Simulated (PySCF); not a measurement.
Two species compared at the same levels of theory.

First species: C3H13AlBNO2.
SMILES: `B(O)(O)C[N+](C)(C)[AlH3-]`

Second species: trans-1,2-dimethylcyclohexane, C8H16.
SMILES: `C[C@@H]1CCCC[C@H]1C`

Levels: PBE0/def2-SVPD for HOMO energy, LUMO energy, HOMO–LUMO gap and static isotropic polarisability; TDDFT PBE0/def2-SVPD for lowest singlet excitation; TDA PBE0/def2-SVPD for lowest triplet excitation (Tamm–Dancoff); ΔSCF PBE0/def2-SVPD for vertical ionisation energy. Geometries: PBE0-D3(BJ)/def2-SVP. Each species is one conformer at its optimised geometry, gas phase, non-relativistic unless stated. Electronic properties by PySCF.

Dipoles, sizes and rotational constants follow the conformer. The torsions of the flexible species, by atom-mapped SMILES:
- `[CH3:1][N+:2]([CH3:3])([AlH3-:4])[CH2:5][B:6]([OH:7])[OH:8]`: C1–N2–C5–B6 159°, N2–C5–B6–O7 -16°, H–O7–B6–C5 -169°, H–O8–B6–C5 -3°

The conformers of `C[C@@H]1CCCC[C@H]1C` aren't listed.

```json
{"property": "HOMO energy", "column X": "-8.22 eV", "column Y": "-6.30 eV"}
{"property": "LUMO energy", "column X": "0.85 eV", "column Y": "-0.50 eV"}
{"property": "HOMO–LUMO gap", "column X": "9.07 eV", "column Y": "5.80 eV"}
{"property": "lowest singlet excitation", "column X": "8.03 eV", "column Y": "5.05 eV"}
{"property": "lowest triplet excitation (Tamm–Dancoff)", "column X": "7.85 eV", "column Y": "4.95 eV"}
{"property": "static isotropic polarisability", "column X": "94.5 au", "column Y": "101.2 au"}
{"property": "vertical ionisation energy", "column X": "9.96 eV", "column Y": "8.23 eV"}
```

Which column belongs to which species?

Column X is the second species and column Y the first. The first has 21 atoms and 72 electrons, the second 24 and 64.

How does each property change from the first species to the second?

HOMO energy -1.92 eV; LUMO energy +1.35 eV; HOMO–LUMO gap +3.27 eV; lowest singlet excitation +2.98 eV; lowest triplet excitation (Tamm–Dancoff) +2.90 eV; static isotropic polarisability -6.7 au; vertical ionisation energy +1.73 eV.

On the first: The polarisability is 15.00 Å³ as a volume (1 au = 0.148185 Å³), or 1.41 au for each of the 72 electrons. S1 lies 0.75 eV below the HOMO–LUMO gap; its leading configuration is HOMO→LUMO, weight 0.95.

On the second: The principal polarisabilities are 82.5, 98.5 and 102.6 au; their mean is the isotropic value. No computed singlet falls in the visible range (750 to 380 nm, 1.65 to 3.26 eV); S1 lies 4.77 eV above its blue end.

Cost: of two timed runs behind this (TDDFT PBE0/def2-SVPD; inputs of 21 to 24 atoms), the shorter took 6 min of wall time and the longer 6.3 min, on one thread of Arm Neoverse V1 (where recorded). Some hosts were shared with other jobs.
